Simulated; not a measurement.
Reaction: SnH2F2 (SMILES [F][SnH2][F]) → SnHF2 (SMILES [F][SnH][F], doublet) + H (doublet) (the H-Sn bond breaks)
Each species at its own B3LYP-D3(BJ)/def2-TZVP minimum.

Wanted: bond dissociation energy (electronic), in kcal/mol. UHF or UKS for unpaired electrons; spin-orbit terms are left out. Cores are frozen in correlated methods (noble-gas shells, and filled d and f shells in the p block). Past Kr the def2 sets carry scalar-relativistic core potentials. CBS(X,Y): correlation extrapolated as X^-3, Hartree-Fock from the larger set. A bracket is a step between two methods taken in the basis named. Where a partner has so few electrons that a lower coupled-cluster level is exact, that level stands in. Spin-orbit terms, left out, reach several kcal/mol for Br and I, and more for heavier atoms.

CCSD(T)/CBS(def2-TZVPP,def2-QZVPP) + [CCSDT(Q) - CCSD(T)]/def2-SVP gives 78.6 kcal/mol.

Question: What does PBE/def2-TZVPD give here, and how do the other levels compare?

Answer: PBE gives 70.2 kcal/mol, 8.4 kcal/mol below it. Differences of the others: r2SCAN/def2-TZVPD -6.0; B3LYP/def2-TZVPD -5.0; B2PLYP/def2-TZVPD -4.2; CCSD(T)/CBS(def2-TZVPP,def2-QZVPP) 0.2 kcal/mol.
